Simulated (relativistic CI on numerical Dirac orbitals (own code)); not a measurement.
## Sensitivity of the levels of Md30+ to α and to the nuclear radius

These numbers are calculated, not measured: Dirac-Coulomb-Breit CI, orbitals from a KLI potential per configuration, derivatives by finite differences, unscaled Slater integrals, QED left out (own radial code, finite nucleus).

Configurations in the expansion (outside the closed core [Kr] 4d10 4f14): 5s2 5p6 5d3, 5s2 5p6 5d2 5f, 5s2 5p5 5d4, 5s2 5p6 5d 5f2, 5s2 5p6 5d2 6s, 5s 5p6 5d4, 5s2 5p6 5d2 6p, 5s2 5p6 5d 5f 6s. Levels of other configurations are missing.

With x = (α/α₀)² − 1 an excitation energy changes as ω = ω₀ + qx; K = 2q/ω₀ is the relative enhancement. Terms are leading LS components, so labels can repeat. The field-shift factor is F = δν/δ⟨r²⟩ for the transition from the lowest level.

Lowest level 5s2 5p6 5d3 4F_3/2.

| Level | ω₀ (cm⁻¹) | q (cm⁻¹) | F (GHz/fm²) |
| --- | --- | --- | --- |
| 5s2 5p6 5d3 4F_5/2 | 145802 | 166700 | 29.3 |
| 5s2 5p6 5d3 4P_3/2 | 158135 | 164400 | 28.8 |
| 5s2 5p6 5d3 4P_1/2 | 170174 | 165600 | 28.8 |
| 5s2 5p6 5d3 2G_7/2 | 170751 | 168900 | 30.1 |
| 5s2 5p6 5d3 2H_9/2 | 172443 | 165500 | 30.9 |
| 5s2 5p6 5d3 2D_5/2 | 221483 | 173600 | 31.2 |
| 5s2 5p6 5d3 4F_7/2 | 312299 | 331400 | 59.3 |
| 5s2 5p6 5d3 4F_9/2 | 324766 | 334100 | 61 |
| 5s2 5p6 5d3 4P_3/2 | 331290 | 333100 | 57.9 |
| 5s2 5p6 5d3 2P_1/2 | 338135 | 333200 | 60.6 |
| 5s2 5p6 5d3 4P_5/2 | 341132 | 329200 | 55.6 |
| 5s2 5p6 5d3 2H_11/2 | 348298 | 332800 | 62.7 |
| 5s2 5p6 5d3 2D_5/2 | 361751 | 337000 | 58.2 |

At this charge energies of transitions that change n are usually good to better than 1 %, and those within a shell (Δn = 0) to a few per cent. Terms inside the open d or f shell come out 10 to 20 % too wide with unscaled integrals.

**Question.** Which transition from the lowest level has the largest |K|?

**Answer.** 5s2 5p6 5d3 4F_5/2 at 145802 cm⁻¹, K = 2.29.
